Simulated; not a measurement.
CH5ClN2Si, SMILES `C=N[SiH](N)Cl`, relaxed with RKS PBE0-D4/def2-TZVP in the Gaussian-basis code of the program from a PBE-D4/def2-SVP geometry. The force threshold is 0.005 eV/Å; the program also tests the step.

The species carries charge 0 and has multiplicity 1.

Start:

```xyz
10

C    -1.386    1.443    0.335
N    -0.169    1.073    0.364
Si    0.455   -0.571    0.405
N     1.473   -0.967   -0.930
Cl   -1.133   -1.945    0.366
H    -1.645    2.528    0.297
H    -2.257    0.739    0.346
H     1.231   -0.696    1.676
H     2.382   -0.505   -1.007
H     1.049   -1.099   -1.852
```

| step | energy (eV) | largest force (eV/Å) | largest move (Å) |
| --- | --- | --- | --- |
| 1 | -24491.1928 | 0.756 | 0.000 |
| 2 | -24491.2538 | 0.267 | 0.037 |
| 3 | -24491.2578 | 0.250 | 0.033 |
| 4 | -24491.2581 | 0.192 | 0.025 |
| 5 | -24491.2613 | 0.054 | 0.017 |
| 6 | -24491.2615 | 0.083 | 0.008 |
| 7 | -24491.2620 | 0.057 | 0.011 |
| 8 | -24491.2627 | 0.047 | 0.029 |
| 9 | -24491.2628 | 0.030 | 0.006 |
| 10 | -24491.2630 | 0.011 | 0.016 |
| 11 | -24491.2630 | 0.028 | 0.028 |
| 12 (rejected) | -24491.2628 | 0.065 | 0.019 |
| 13 | -24491.2631 | 0.009 | 0.010 |
| 14 | -24491.2632 | 0.008 | 0.018 |
| 15 | -24491.2632 | 0.016 | 0.019 |
| 16 | -24491.2632 | 0.013 | 0.001 |
| 17 | -24491.2632 | 0.008 | 0.005 |
| 18 | -24491.2632 | 0.009 | 0.004 |
| 19 | -24491.2632 | 0.007 | 0.005 |
| 20 (rejected) | -24491.2632 | 0.014 | 0.005 |
| 21 | -24491.2632 | 0.002 | 0.002 |

End:

```xyz
10

C    -1.366    1.437    0.346
N    -0.168    1.061    0.356
Si    0.445   -0.554    0.391
N     1.463   -0.923   -0.917
Cl   -1.099   -1.927    0.314
H    -1.611    2.506    0.324
H    -2.223    0.747    0.355
H     1.164   -0.692    1.672
H     2.325   -0.419   -1.050
H     1.071   -1.235   -1.790
```

Run time 68 s (4 threads of a server CPU on a shared host); peak host memory 0.53 GiB.

Hardware used for the timed run behind this: 4 threads of Arm Neoverse V2. The machine was shared with other jobs. The program was a development build.
